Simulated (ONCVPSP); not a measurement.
**Cutoff test, U (Z = 92), ONCV**

uranium (U), optimised norm-conserving Vanderbilt (ONCV), made with ONCVPSP 4.0.1 (revPBE, scalar-relativistic). Core [Xe] 4f14 5d10, reference 5f3 6s2 6p6 6d1 (charge +2). Waves: 6s: rc 2.10 bohr, ncon 4, nbas 8, qcut 4.9 1/bohr, 1 projector; 6p: rc 1.95 bohr, ncon 5, nbas 8, qcut 4 1/bohr, 2 projectors, debl 0.5 Ha; 6d: rc 3.35 bohr, ncon 4, nbas 9, qcut 3.9 1/bohr, 3 projectors, debl 3.9 Ha; 5f: rc 1.80 bohr, ncon 5, nbas 10, qcut 8.9 1/bohr, 1 projector. Local part: polynomial inside 1.75 bohr (lpopt 5, dvloc0 3 Ha). Core correction: none.

In the p channel the program set the typed energies aside and used -1.332, 0.250 Ha.

Problem. For each optimised wave give the share of its norm inside rc, the residual kinetic energy above qcut (Ha) and the cutoffs (Ha) for errors of 10, 1, 0.1 and 0.01 mHa per electron.

Solution.

```json
{"wave": "6s", "norm inside rc": "0.905", "residual KE": "1.5e-04", "10 mHa": "8.0", "1 mHa": "10.2", "0.1 mHa": "14.3", "0.01 mHa": "39.0"}
{"wave": "6p", "norm inside rc": "0.641", "residual KE": "1.8e-02", "10 mHa": "9.8", "1 mHa": "40.8", "0.1 mHa": "49.9", "0.01 mHa": "55.9"}
{"wave": "p projector 2", "norm inside rc": "0.058", "residual KE": "6.3e-03", "10 mHa": "6.4", "1 mHa": "16.5", "0.1 mHa": "39.2", "0.01 mHa": "65.8"}
{"wave": "6d", "norm inside rc": "0.759", "residual KE": "9.5e-07", "10 mHa": "3.6", "1 mHa": "4.9", "0.1 mHa": "6.0", "0.01 mHa": "6.9"}
{"wave": "d projector 2", "norm inside rc": "0.116", "residual KE": "4.9e-05", "10 mHa": "6.0", "1 mHa": "6.8", "0.1 mHa": "7.7", "0.01 mHa": "15.3"}
{"wave": "d projector 3", "norm inside rc": "0.094", "residual KE": "6.5e-01", "10 mHa": "43.4", "1 mHa": "54.1", "0.1 mHa": "81.9", "0.01 mHa": "not reached"}
{"wave": "5f", "norm inside rc": "0.757", "residual KE": "7.2e-05", "10 mHa": "29.4", "1 mHa": "34.5", "0.1 mHa": "39.2", "0.01 mHa": "113.6"}
```

The occupied waves need 41 Ha and 50 Ha for 1 and 0.1 mHa. Note: no bound ghost flagged; GHOST(+) flagged for d at 106.9 eV, d at 185.2 eV, d at 573.8 eV.

Run time: the ONCVPSP run behind this took 4.8 s on one thread (processor not recorded).
